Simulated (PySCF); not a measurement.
## Peak assignment

Geometry:
```csv
atom,x (Å),y (Å),z (Å)
C1,-1.407,1.163,-1.551
C2,-1.361,0.395,-0.265
C3,-2.662,0.384,0.472
C4,-0.220,-0.172,0.183
C5,-0.150,-0.976,1.385
O6,0.904,-1.276,1.911
C7,1.114,-0.044,-0.499
C8,1.403,-1.304,-1.317
Si9,2.536,0.252,0.761
Cl10,1.909,1.542,2.188
H11,-2.434,1.283,-1.886
H12,-0.984,2.158,-1.407
H13,-0.838,0.669,-2.335
H14,-3.401,-0.186,-0.093
H15,-3.032,1.406,0.552
H16,-2.589,-0.026,1.472
H17,-1.092,-1.356,1.808
H18,1.087,0.806,-1.183
H19,2.364,-1.214,-1.819
H20,0.633,-1.469,-2.071
H21,1.439,-2.178,-0.671
H22,3.499,1.054,-0.020
H23,3.275,-0.884,1.284
```

[PySCF 2.14.0 with density-fitted response routines: structure optimised with GFN2-xTB; GIAO PBE0/pcSseg-1 shieldings; one conformer; rapidly exchanging positions averaged; in vacuum; non-relativistic]

References, each an isolated molecule treated in the same way: 13C, 1H vs TMS.

Q: Assign these signals to the numbered atoms. 13C{1H} NMR (computed): δ 197.2 (CH), 166.1 (C), 148.2 (C), 27.8 (CH), 24.8 (CH3), 22.6 (CH3), 14.4 (CH3).

A: 
197.2 → C5, aldehyde carbonyl carbon: the double bond to the heteroatom, with no lone-pair donor beside it, deshields it most
166.1 → C2, β carbon of a C=C–C=O unit: conjugation with the carbonyl draws π density from the β position
148.2 → C4, α carbon of a C=C–C=O unit: an sp2 carbon of a C=C bond
27.8 → C7, allylic sp3 CH bonded to Si
24.8 → C1, allylic methyl carbon: saturated and bonded to C and H only
22.6 → C3, allylic methyl carbon
14.4 → C8, methyl carbon: a saturated carbon with 1 carbon neighbour and no heteroatom attached

Q: Assign these signals to the numbered atoms. 1H NMR (600 MHz, computed): δ 10.04 (s, 1H), 5.52 (m, 1H), 5.15 (m, 1H), 2.31 (s, 3H), 2.10 (s, 3H), 1.89 (m, 1H), 0.97 (d, 3H).

A: 
| δ (ppm) | atoms | environment | reason |
| --- | --- | --- | --- |
| 10.04 | H17 | hydrogen on an aldehyde carbonyl carbon | deshielded by the polar, anisotropic C=O bond |
| 5.52 | H23 | hydrogen on a silicon bonded to C, Cl | – |
| 5.15 | H22 | hydrogen on a silicon bonded to C, Cl | – |
| 2.31 | H14/H15/H16 | hydrogen on an allylic methyl carbon | allylic position |
| 2.10 | H11/H12/H13 | hydrogen on an allylic methyl carbon | – |
| 1.89 | H18 | hydrogen on an allylic sp3 CH bonded to Si | allylic position |
| 0.97 | H19/H20/H21 | hydrogen on a methyl carbon | – |

Shifts are as computed. Against solution values, carbons near 30 ppm lie about +3 ppm off and those near 130 ppm about +5 ppm. Of 1309 compounds with measured shifts, 239 miss one by over three times the rms of a fit or turn the order of signals round; such compounds aren't used in these exercises. Multiplicities follow the n + 1 count of equivalent neighbours, as no J values were calculated; m marks all less simple cases, F and P coupling included.

Run time: the PBE0/pcSseg-1 NMR shielding run behind this (23 atoms in its input) took 79 s on one thread of Arm Neoverse V1, with a peak memory of 1.2 GiB. The host was shared with other jobs, which can slow a run.
